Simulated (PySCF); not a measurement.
Compounds:

A. SMILES CC([SiH2]OC=O)=C(F)F
B. 5-chloro-1-methylimidazole
C. `C/C=C/[C@H](C)C(F)F`

Spectrum 1. 13C{1H} NMR (computed): δ 167.8 (C), 165.8 (CH), 80.3 (C), 12.3 (CH3).

Spectrum 2. 13C{1H} NMR (computed): δ 138.2 (CH), 137.2 (CH), 124.1 (CH), 48.9 (CH), 22.2 (CH3), 13.7 (CH3).

Spectrum 3. 13C{1H} NMR (computed): δ 138.5 (CH), 132.9 (CH), 126.3 (C), 32.5 (CH3).

[PySCF 2.14.0 with density-fitted response routines: GFN2-xTB structure; σ from GIAO-PBE0/pcSseg-1; single conformer; gas phase; no relativistic terms; averaged over atoms made equivalent by symmetry, fast rotation or ring inversion]

References, each an isolated molecule treated in the same way: TMS for 13C (186.93 ppm). Splittings of carbon signals by F and P are missing where no couplings were computed. Shifts are as computed. Against solution values, carbons near 30 ppm lie about +3 ppm off and those near 130 ppm about +5 ppm; carbons on Cl a further +6 ppm. Of 1211 compounds with measured shifts, 218 miss one by over three times the rms of a fit or turn the order of signals round; such compounds aren't used in these exercises. Carbons bonded to Cl come out too deshielded.

Question: Which spectrum belongs to which compound?

Answer: 1–A, 2–C, 3–B.

- Spectrum 1 (A): 4 13C signals; δC 12.3 is an allylic methyl carbon; δC 167.8 is a fully substituted alkene carbon.
- Spectrum 2 (C): 6 13C signals; δC 138.2 is an alkene CH; δC 137.2 is an alkene CH.
- Spectrum 3 (B): 4 13C signals; δC 32.5 is a methyl carbon bonded to N; δC 138.5 is an aromatic CH between two ring heteroatoms.

Timing: 3 timed runs behind this (PBE0/pcSseg-1 NMR shielding; inputs of 12 to 18 atoms) took 14 to 46 s of wall time each, on one thread of Arm Neoverse V2 (where recorded). Some hosts were shared with other jobs.
